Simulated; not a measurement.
All-electron atom: Th XV in [Xe] 4f14 5d8 (the NIST ground configuration). Calculated with a radial shooting solver on a logarithmic mesh with Libxc functionals: Dirac Kohn-Sham, relativistic LDA (MacDonald-Vosko exchange, VWN5 correlation), spin-unpolarised, spherical densities, finite nucleus; open shells fill j = l - 1/2 first; Fermi nuclear charge, rms radius 5.7848 fm.

Unscreened Slater integrals over Kohn-Sham orbitals (hartree). Large and small components are both included.

integral           value
F0(5d5/2,5d5/2)   1.0153
F2(5d5/2,5d5/2)  0.54269
F4(5d5/2,5d5/2)  0.37241
F0(5d5/2,5d3/2)   1.0277
F2(5d5/2,5d3/2)  0.54846
G2(5d5/2,5d3/2)  0.54697
G4(5d5/2,5d3/2)  0.37536
F0(5d5/2,5p3/2)   1.0709
F2(5d5/2,5p3/2)  0.56747
G1(5d5/2,5p3/2)  0.71390
G3(5d5/2,5p3/2)  0.45288
F0(5d5/2,5p1/2)   1.1099
G3(5d5/2,5p1/2)  0.42153
F0(5d3/2,5d3/2)   1.0408
F2(5d3/2,5d3/2)  0.55550
F0(5d3/2,5p3/2)   1.0862
F2(5d3/2,5p3/2)  0.57855
G1(5d3/2,5p3/2)  0.73328
G3(5d3/2,5p3/2)  0.46554
F0(5d3/2,5p1/2)   1.1279
G1(5d3/2,5p1/2)  0.70059
F0(5p3/2,5p3/2)   1.1400
F2(5p3/2,5p3/2)  0.61658
F0(5p3/2,5p1/2)   1.1905
G2(5p3/2,5p1/2)  0.61283
F0(5p1/2,5p1/2)   1.2525

Time and hardware: the calculation behind this took 0.16 s of wall time on one thread (processor not recorded).
